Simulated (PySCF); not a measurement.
NMR parameters of Cu(acnac)(C2H2)

Cu(acnac)(C2H2), C7H10CuNO, point group C1.

Geometry:
| atom | x (Å) | y (Å) | z (Å) |
| --- | --- | --- | --- |
| Cu1 | -0.821 | -1.639 | -0.080 |
| O2 | 1.060 | -1.209 | -0.116 |
| C3 | 1.498 | -0.021 | -0.038 |
| C4 | 2.998 | 0.106 | -0.096 |
| C5 | 0.727 | 1.141 | 0.093 |
| C6 | -0.686 | 1.206 | 0.147 |
| C7 | -1.302 | 2.579 | 0.232 |
| N8 | -1.476 | 0.159 | 0.092 |
| H9 | 3.347 | 1.144 | -0.013 |
| H10 | 3.442 | -0.494 | 0.714 |
| H11 | 3.359 | -0.324 | -1.043 |
| H12 | 1.263 | 2.089 | 0.151 |
| H13 | -0.697 | 3.251 | 0.856 |
| H14 | -2.321 | 2.538 | 0.645 |
| H15 | -1.358 | 3.026 | -0.774 |
| H16 | -2.459 | 0.410 | 0.142 |
| C17 | -1.034 | -3.574 | -0.235 |
| C18 | -2.168 | -3.053 | -0.148 |
| H19 | -0.263 | -4.328 | -0.329 |
| H20 | -3.248 | -2.992 | -0.101 |

GIAO calculations in PySCF on the PBE0-D3(BJ)/def2-SVP structure: isolated species, non-relativistic, equivalent atoms averaged; basis pcSseg-1 (pcSseg-2 on Cu).

(1) Give the isotropic shieldings (ppm) with B3LYP, PBE, PBE0.

(2) And the chemical shifts, against references computed in the same way?

(3) Which part of the shielding of Cu1 depends on the functional?

(4) What couplings does PBE/pcJ-1 (pcSseg-1 on Cu) (without the spin–dipole term) give?

## Answers

(1) 
```json
{"atoms": "Cu1", "environment": "Cu bonded to 2 C, N, O", "B3LYP": "-358", "PBE": "-495", "PBE0": "-354"}
{"atoms": "O2", "environment": "oxygen bonded to C, Cu", "B3LYP": "20.0", "PBE": "15.5", "PBE0": "26.0"}
{"atoms": "N8", "environment": "nitrogen bonded to C, Cu, H", "B3LYP": "69.5", "PBE": "70.8", "PBE0": "75.9"}
{"atoms": "C3", "environment": "carbon bonded to 2 C, O", "B3LYP": "-10.6", "PBE": "-1.9", "PBE0": "-4.5"}
{"atoms": "C6", "environment": "carbon bonded to 2 C, N", "B3LYP": "4.7", "PBE": "14.5", "PBE0": "10.9"}
{"atoms": "C5", "environment": "carbon bonded to 2 C, H", "B3LYP": "82.2", "PBE": "81.9", "PBE0": "87.6"}
{"atoms": "C17/C18", "environment": "carbon bonded to C, Cu, H", "B3LYP": "83.6", "PBE": "80.3", "PBE0": "88.4"}
{"atoms": "C7", "environment": "carbon bonded to C, 3 H", "B3LYP": "148.3", "PBE": "149.2", "PBE0": "153.8"}
{"atoms": "C4", "environment": "carbon bonded to C, 3 H", "B3LYP": "150.1", "PBE": "151.3", "PBE0": "155.4"}
{"atoms": "H16", "environment": "hydrogen on a nitrogen bonded to C, Cu", "B3LYP": "25.53", "PBE": "25.17", "PBE0": "25.39"}
{"atoms": "H19/H20", "environment": "hydrogen on a carbon bonded to C, Cu", "B3LYP": "25.94", "PBE": "25.45", "PBE0": "25.77"}
{"atoms": "H12", "environment": "hydrogen on a carbon bonded to 2 C", "B3LYP": "26.63", "PBE": "26.26", "PBE0": "26.44"}
{"atoms": "H9/H10/H11", "environment": "hydrogen on a carbon bonded to C", "B3LYP": "29.47", "PBE": "29.28", "PBE0": "29.34"}
{"atoms": "H13/H14/H15", "environment": "hydrogen on a carbon bonded to C", "B3LYP": "29.50", "PBE": "29.31", "PBE0": "29.37"}
{"atoms": "HOMO–LUMO gap (eV)", "environment": "–", "B3LYP": "4.93", "PBE": "3.36", "PBE0": "5.33"}
```

(2) 
| atoms | nucleus, reference | B3LYP | PBE | PBE0 |
| --- | --- | --- | --- | --- |
| O2 | 17O, H2O | 314.0 | 319.1 | 308.5 |
| N8 | 15N, NH3 | 194.0 | 194.3 | 189.7 |
| C3 | 13C, TMS | 189.9 | 182.0 | 188.9 |
| C6 | 13C, TMS | 174.6 | 165.5 | 173.6 |
| C5 | 13C, TMS | 97.1 | 98.1 | 96.8 |
| C17/C18 | 13C, TMS | 95.7 | 99.7 | 96.1 |
| C7 | 13C, TMS | 30.9 | 30.8 | 30.6 |
| C4 | 13C, TMS | 29.2 | 28.8 | 29.0 |
| H16 | 1H, TMS | 5.85 | 6.02 | 5.88 |
| H19/H20 | 1H, TMS | 5.44 | 5.75 | 5.50 |
| H12 | 1H, TMS | 4.75 | 4.94 | 4.83 |
| H9/H10/H11 | 1H, TMS | 1.91 | 1.92 | 1.93 |
| H13/H14/H15 | 1H, TMS | 1.88 | 1.88 | 1.89 |

(3) Diamagnetic: B3LYP 2409, PBE 2408, PBE0 2409 ppm; paramagnetic: B3LYP -2767, PBE -2902, PBE0 -2763 ppm. The diamagnetic part, set mainly by inner electrons, hardly moves; the paramagnetic part goes with low-lying magnetically allowed excitations and carries the spread.

(4) 1J(C17,H19) = 237.1, 1J(C5,H12) = 151.7, 1J(C4,H9) = 121.6, 1J(C7,H13) = 121.4, 1J(N8,H16) = -65.7, 2J(C17,H20) = 36.1, 2J(H13,H14) = -13.7, 2J(H9,H10) = -13.4, 2J(C3,H12) = 4.8, 2J(C3,H9) = -4.2, 2J(C6,H13) = -3.9, 2J(C6,H12) = 3.8, 2J(C6,H16) = -3.8, 3J(C5,H16) = 9.2 Hz (averaged over equivalent pairs; isotopes 13C, 1H, 15N).

Unscaled 17O shifts of doubly bonded oxygen tend to come out too high, by tens of ppm or more. Experimental scales use liquid or dissolved standards, which lie at an offset from isolated NH3 (liquid NH3: subtract about 20 ppm) and H2O (liquid H2O: subtract about 36 ppm). Unscaled 15N shifts of sp2 nitrogen often come out too high even then, by a few to some tens of ppm.

Wall-clock times with 20 atoms in the input: B3LYP/pcSseg-1 Cu:pcSseg-2 NMR shielding, 31 s; PBE0/pcSseg-1 Cu:pcSseg-2 NMR shielding, 44 s; PBE/pcJ-1 Cu:pcSseg-1 indirect spin-spin coupling, 52 s; PBE/pcSseg-1 Cu:pcSseg-2 NMR shielding, 59 s. They ran on 2 threads of Intel Xeon 6975P-C. This isn't a like-for-like benchmark. The hosts were shared, so the times are rough.
